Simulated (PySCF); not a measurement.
Job file and geometry (Å, from PBE0-D3(BJ)/def2-SVP) of an NMR shielding run on `[CH3][Ge]([CH3])([CH3])[F]`, C₃H₉FGe, GIAO B3LYP/pcSseg-1 Ge:pcSseg-2 NMR shielding, non-relativistic, gas phase in PySCF; density fitting, a coarse starting grid and PySCF grid level 2 are the driver's defaults:

```
$ OMP_NUM_THREADS=1 python probes_run.py task.json out

{"job": {"kind": "nmr", "xc": "B3LYP", "basis": {"default": "pcSseg-1", "Ge": "pcSseg-2"}, "pop": false}, "charge": 0, "multiplicity": 1}
Ge     0.003611    -0.004540     0.388674
F      0.032359    -0.008236     2.147740
C      1.863647    -0.012228    -0.165350
H      2.391543     0.853110     0.260715
H      1.940668     0.037164    -1.262099
H      2.362453    -0.929779     0.178884
C     -0.928253     1.622548    -0.111986
H     -1.956909     1.610933     0.276339
H     -0.969142     1.722037    -1.207267
H     -0.409265     2.500675     0.298843
C     -0.947020    -1.618989    -0.116436
H     -1.974342    -1.597254     0.275009
H     -0.436600    -2.503052     0.291905
H     -0.992189    -1.716198    -1.211753
```

Question: Write the output of this run.

Answer: 
```
coarse grid: 50504 points
cycle   1  E = -2296.5601106422  dE = -5.920e-01  |g| = 1.334e+00  |ddm| = 3.072e+00
cycle   2  E = -2296.3267437553  dE =  2.334e-01  |g| = 1.904e+00  |ddm| = 1.433e+00
cycle   3  E = -2296.7234449471  dE = -3.967e-01  |g| = 2.559e-01  |ddm| = 9.961e-01
cycle   4  E = -2296.7323563159  dE = -8.911e-03  |g| = 1.037e-01  |ddm| = 2.036e-01
cycle   5  E = -2296.7339960864  dE = -1.640e-03  |g| = 1.041e-02  |ddm| = 5.801e-02
cycle   6  E = -2296.7340075905  dE = -1.150e-05  |g| = 3.719e-03  |ddm| = 9.167e-03
cycle   7  E = -2296.7340105009  dE = -2.910e-06  |g| = 4.403e-04  |ddm| = 2.484e-03
final grid: 106616 points
cycle   8  E = -2296.7338925376  dE = -2.285e-08  |g| = 5.816e-04  |ddm| = 1.563e-03
cycle   9  E = -2296.7338924660  dE =  7.158e-08  |g| = 9.417e-04  |ddm| = 1.108e-03
cycle  10  E = -2296.7338925970  dE = -1.310e-07  |g| = 7.931e-05  |ddm| = 5.983e-04
cycle  11  E = -2296.7338925984  dE = -1.409e-09  |g| = 2.643e-05  |ddm| = 8.153e-05
cycle  12  E = -2296.7338925985  dE = -5.321e-11  |g| = 1.656e-06  |ddm| = 1.089e-05
converged SCF energy = -2296.7338925985

GIAO shielding tensors (ppm)
atom      isotropic    diamagn.    paramagn.     s11        s22        s33       span
  0 Ge    1140.743    2759.689   -1618.947   1087.383   1088.379   1246.466    159.084
  1 F      384.265     475.363     -91.098    378.431    380.411    393.953     15.522
  2 C      177.618     250.981     -73.363    167.245    177.295    188.313     21.067
  3 H       30.828      29.823       1.005     26.161     28.296     38.028     11.867
  4 H       31.293      30.907       0.386     26.877     28.480     38.522     11.646
  5 H       30.833      29.889       0.944     26.111     28.376     38.012     11.901
  6 C      177.589     250.985     -73.397    167.336    177.152    188.278     20.941
  7 H       30.833      29.870       0.963     26.123     28.347     38.029     11.906
  8 H       31.292      30.908       0.383     26.874     28.483     38.518     11.644
  9 H       30.821      29.833       0.988     26.146     28.312     38.006     11.859
 10 C      177.575     250.968     -73.393    167.630    176.787    188.308     20.678
 11 H       30.831      29.856       0.974     26.120     28.345     38.027     11.907
 12 H       30.833      29.827       1.006     26.154     28.318     38.028     11.873
 13 H       31.272      30.885       0.387     26.858     28.465     38.491     11.633
```

Question: Turn these shieldings into chemical shifts. Scale: CFCl3 for ¹⁹F (σ = 171.94 ppm); ¹³C (σ = 179.24 ppm), ¹H (σ = 31.38 ppm) against TMS (reference shieldings calculated alike).

Answer: Averaging equivalent atoms: F 1: -212.3; C 2/6/10: 1.6; H 3/4/5/7/8/9/11/12/13: 0.40 ppm. No reference was computed at this level for Ge. Unscaled 19F shifts against computed CFCl3 carry errors that often reach 10 to 50 ppm.

Relativistic effects, spin–orbit coupling among them, are left out; they matter for Ge and for the light atoms bonded to it.

Size and cost of the density-fitted run: 176 basis functions, 11 s wall time on 1 thread of an AMD EPYC 9R45 96-Core, shared host; peak memory 1 GiB.
